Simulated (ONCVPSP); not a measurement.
## Building the ONCV potential for ytterbium (PBE, scalar-relativistic).

Yb, optimised norm-conserving Vanderbilt (ONCV), made with ONCVPSP 4.0.1 (PBE, scalar-relativistic). Core [Kr] 4d10, reference 4f14 5s2 5p6 6s2. Waves: 5s+6s: rc 2.35 bohr, ncon 4, nbas 8, qcut 4.2 1/bohr, 2 projectors; 5p: rc 1.85 bohr, ncon 4, nbas 7, qcut 7.2 1/bohr, 2 projectors, debl 2.9 Ha; d scattering state at 0.36 Ha: rc 2.55 bohr, ncon 4, nbas 8, qcut 3.8 1/bohr, 3 projectors, debl 3.2 Ha; 4f: rc 0.65 bohr, ncon 3, nbas 7, qcut 29.7 1/bohr, 2 projectors, debl 1.5 Ha. Local part: polynomial inside 0.60 bohr (lpopt 5, dvloc0 0 Ha). Core correction: polynomial model core, fcfact 0.55.

Task: Does the generator finish with these settings?

Result: No. ONCVPSP 4.0.1 stopped with "sratom123: lschfb convergence ERROR n,l,iter= 4 3 2": the all-electron bound-state solver failed for one shell.

Run time: the ONCVPSP run behind this lasted 0.03 s of wall time on one thread (processor not recorded).
